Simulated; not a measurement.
Reactions of `F[SiH2]C1CO1`.

Isolated molecules relaxed with PBE0-D4/def2-TZVP; ΔE leaves out vibrations. CCSD(T)/CBS adds triple-zeta CCSD(T) − MP2 to the extrapolated MP2 energy (def2 sets, frozen cores). This one scheme is used for every species, atoms too. Functionals use def2-TZVPP. B3LYP here is the variant with VWN-RPA as its local correlation; programs differ in this. No spin–orbit coupling; open shells (•) take unrestricted orbitals. Spin–orbit coupling would lower the free atoms: a little for C, F, O, Si. Bonds to Se are less sure, by a few kJ/mol each and by 10 to 20 or more in all where they break to atoms, as the def2 sets lack core-valence functions. Scalar relativity is left out up to krypton. Each species was taken in one conformer, which may not be the lowest.

| reaction | B3LYP-D4 (kJ/mol) | r2SCAN-D4 (kJ/mol) | CCSD(T)/CBS(def2) (kJ/mol) |
| --- | --- | --- | --- |
| `F[SiH2]C1CO1` → 2 C• + F• + 5 H• + O• + Si• | 3822 | 3848 | 3842 |
| `F[SiH2]C1CO1` → `C1CO1` + `F[SiH]` | 191 | 216 | 199 |
| `F[SiH2]C1CO1` + `CC` → `CC[SiH2]F` + `C1CO1` | -1 | -2 | -2 |
| `F[SiH2]C1CO1` + H₂Se → `F[SiH2][SeH]` + `C1CO1` | -69 | -73 | -72 |
| `F[SiH2]C1CO1` → `C=CO[SiH2]F` | -185 | -171 | -179 |
| `F[SiH2]C1CO1` → `FC1CO[SiH2]1` | 51 | 55 | 56 |
| `F[SiH2]C1CO1` + `O[SiH2][SiH3]` → `F[SiH2]O[SiH2][SiH3]` + `C1CO1` | -138 | -134 | -136 |
| `F[SiH2]C1CO1` + `O[SiH3]` → `[SiH3]OC1CO1` + `F[SiH3]` | 38 | 40 | 45 |
| `F[SiH2]C1CO1` → `C[C@H]1O[Si@H]1F` | -116 | -121 | -118 |
| `F[SiH2]C1CO1` + `NBO` → `NBO[SiH2]F` + `C1CO1` | -120 | -118 | -119 |

Largest T1 diagnostic: 0.015, for `F[SiH]`.

Wall-clock times of runs on species here (3 to 12 atoms): PBE0-D4/def2-TZVPP single point (17 runs), 0.4 to 4.2 s each on 2 to 4 threads; PBE0-D4/def2-TZVP vibrational analysis (11 runs), 3.7 s to 1.7 min each on 2 to 4 threads, plus one NVIDIA H100 GPU for one of the runs. They ran on various AMD EPYC, Arm Neoverse and Intel Xeon processors (where recorded). Some hosts and some GPUs were shared, and the program was a development build.
